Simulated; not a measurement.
Question: The neptunium ion Np71+, 22 electrons, occupied as [Ne] 3s2 3p5.5 3d4 4f0.5 (fractional occupations, a model configuration). Calculated with a radial shooting solver on a logarithmic mesh with Libxc functionals: scalar-relativistic Kohn-Sham, r2SCAN, spin-polarised, spherical densities, finite nucleus; open shells are filled with parallel spins first (spin-orbit coupling, left out, can overturn this in heavy ions); meta-GGA in the generalised Kohn-Sham scheme; Fermi nuclear charge, rms radius 5.7436 fm. Some entries of the table are withheld. Estimate them.

orbital,occ.,eigenvalue (Ry),<r^2> (bohr^2)
1s up,1,-9173.702,0.0002539
1s down,1,-9173.429,0.0002539
2s up,1,-2052.385,0.003745
2s down,1,-2049.722,0.003737
2p up,3,-1770.162,0.003351
2p down,3,-1767.776,0.003342
3s up,1,-782.6909,0.02219
3s down,1,-778.8876,0.02227
3p up,3,-702.0737,0.02321
3p down,2.5,-698.2987,0.02331
3d up,4,-642.2688,0.01865
3d down,0,-637.7066,0.01873
4s up,0,(1),0.08041
4s down,0,(2),0.08070
4p up,0,-370.1063,0.08657
4p down,0,-366.9433,0.08707
4f up,0.5,-330.0607,0.06307
4f down,0,-326.6459,0.06352

Answer: 
(1) 4s up eigenvalue (Ry): -401.6087
(2) 4s down eigenvalue (Ry): -398.5264

Run time: the calculation behind this took 0.15 s on one thread (processor not recorded).
